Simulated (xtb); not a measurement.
xtb input:

```bash
xtb mol.xyz --gfnff --opt tight --chrg 0 --uhf 0
```
mol.xyz:
```
2

Al    -0.00000000    -0.00000000    -0.11870982
H      0.00000000     0.00000000     1.54322771
```

### Question
Which total energy does the run end on?

### Answer
-0.09064 Eh (GFN-FF).
